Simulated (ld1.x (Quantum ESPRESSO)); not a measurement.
**Varying the TM potential for thorium**

Base potential:

thorium, norm-conserving Troullier–Martins (Kleinman–Bylander form), made with ld1.x (Quantum ESPRESSO) 7.5 (PBEsol, non-relativistic). Core [Rn], reference 5f0 6d1 7s0 7p0 (charge +3). Waves: 7p (bound, empty): rc 3.90 bohr; 6d (bound): rc 2.70 bohr; 5f (bound, empty): rc 1.85 bohr; 7s (bound, empty): rc 3.55 bohr. Local part: the s channel. Core correction: Bessel-smoothed model core inside 0.95 bohr.

All-electron outer shells of the reference configuration (PBEsol, non-relativistic, ld1.x):

```json
{"shell": "6s", "level (eV)": "-57.54", "outermost node (bohr)": "0.92", "outermost maximum (bohr)": "1.59"}
{"shell": "6p", "level (eV)": "-44.05", "outermost node (bohr)": "0.97", "outermost maximum (bohr)": "1.73"}
{"shell": "5f", "level (eV)": "-32.12", "outermost node (bohr)": "0.45", "outermost maximum (bohr)": "1.06"}
{"shell": "6d", "level (eV)": "-24.17", "outermost node (bohr)": "1.10", "outermost maximum (bohr)": "2.17"}
{"shell": "7s", "level (eV)": "-19.40", "outermost node (bohr)": "1.99", "outermost maximum (bohr)": "3.45"}
{"shell": "7p", "level (eV)": "-15.65", "outermost node (bohr)": "2.21", "outermost maximum (bohr)": "3.91"}
```

Cutoffs, loose and tight: the cutoffs (Ry, on a coarse ladder) from which the occupation-weighted sum of valence levels, in a spherical-Bessel basis at the reference potential, stays within 10 and 1 mRy of its value at 400 Ry. They do not see the model core or the augmentation charge, which bear on the density cutoff. Test errors are all-electron minus pseudo excitation energies from the reference, over the configurations 5f0 6d2 7s2 7p0; 5f0 6d2 7s1 7p0; 5f0 6d2 7s0 7p0; 5f0 6d2 7s1.5 7p0; 5f1 6d2 7s0 7p0; 5f0 6d3 7s1 7p0; 5f0 6d2.5 7s1.5 7p0. A dash means not determined; rows that change the core or the reference have their own tests.

For the base: The cutoffs count occupied waves only; the empty 5f level needs 80 Ry at the loose tolerance.

A true bound ghost makes a file unfit for plane-wave use even where its test errors are small: the radial tests pick states by their node count and pass the ghost by.

```csv
change,outcome,"cutoff, loose","cutoff, tight",bound ghosts,largest test error (meV)
base,generated,8 Ry,18 Ry,none,-2227
"all radii but the core radius scaled by about 0.89 (s 3.16, p 3.46, d 2.40, f 1.64 bohr)",generated,8 Ry,18 Ry,none,-2245
"all radii but the core radius scaled by about 0.96 (s 3.42, p 3.76, d 2.60, f 1.78 bohr)",generated,8 Ry,18 Ry,none,-2242
"all radii but the core radius scaled by about 1.11 (s 3.94, p 4.32, d 3.00, f 2.04 bohr)",generated,8 Ry,10 Ry,none,-2157
"all radii but the core radius scaled by about 1.18 (s 4.18, p 4.60, d 3.18, f 2.18 bohr)",generated,8 Ry,10 Ry,none,-2103
"all radii but the core radius scaled by about 1.24 (s 4.42, p 4.84, d 3.36, f 2.30 bohr)",generated,8 Ry,10 Ry,none,-2037
"all radii but the core radius scaled by about 1.32 (s 4.68, p 5.14, d 3.56, f 2.44 bohr)",generated,8 Ry,12 Ry,none,-1917
"all radii but the core radius scaled by about 1.36 (s 4.84, p 5.32, d 3.68, f 2.52 bohr)",generated,8 Ry,12 Ry,none,-1871
```

Problem. What comes out with this change to the base: all radii but the core radius scaled by about 0.82 (s 2.90, p 3.18, d 2.20, f 1.52 bohr)?

Solution. outcome: generated; cutoff, loose: 8 Ry; cutoff, tight: 18 Ry; bound ghosts: p, s (extra level of the local part); largest test error (meV): -2236.

Problem. What comes out with this change to the base: all radii but the core radius scaled by about 0.76 (s 2.70, p 2.98, d 2.06, f 1.42 bohr)?

Solution. outcome: generated; cutoff, loose: 8 Ry; cutoff, tight: 30 Ry; bound ghosts: p, s (extra level of the local part); largest test error (meV): -2230.

Problem. What comes out with this change to the base: all radii but the core radius scaled by about 1.04 (s 3.70, p 4.06, d 2.82, f 1.92 bohr)?

Solution. outcome: generated; cutoff, loose: 8 Ry; cutoff, tight: 15 Ry; bound ghosts: none; largest test error (meV): -2214.

Reading the sweep of the scale of all radii but the core radius (base = 1) (base included, trends over the rows without a ghost): The loose cutoff stays near 8 Ry. The median size of the test errors (rows with all tests solved) stays near 217.7 meV. Bound ghosts are found at 0.76, 0.82.

Timing: 11 timed runs behind this took 2 to 2.1 s of wall time each (median 2 s), on one thread (processor not recorded).
